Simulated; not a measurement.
Ge31+, 1 electrons, occupied as 1s1.

Method: scalar-relativistic Kohn-Sham, SCAN, spin-polarised, spherical densities, finite nucleus; open shells are filled with parallel spins first; meta-GGA in the generalised Kohn-Sham scheme; Fermi nuclear charge, rms radius 4.0742 fm; computed with a radial shooting solver on a logarithmic mesh with Libxc functionals.

Energy parts (eV):
part                      energy
total                 -14128.075
kinetic                14530.111
electron-nucleus      -28657.934
Hartree                  277.726
exchange-correlation    -277.978

Orbitals (lengths in bohr, moments of r in powers of bohr):
| orbital | occ. | eigenvalue (eV) | <r^2> |
|---|---|---|---|
| 1s up | 1 | -13944.38 | 0.002839 |

The highest occupied level is 1s up at -13944.4 eV. The spin density at the nucleus is 14847 e/bohr^3 (1s 14847). Spin moment in Bohr magnetons: 1.

Timing: the calculation behind this took 0.06 s (wall time) on one thread (processor not recorded).
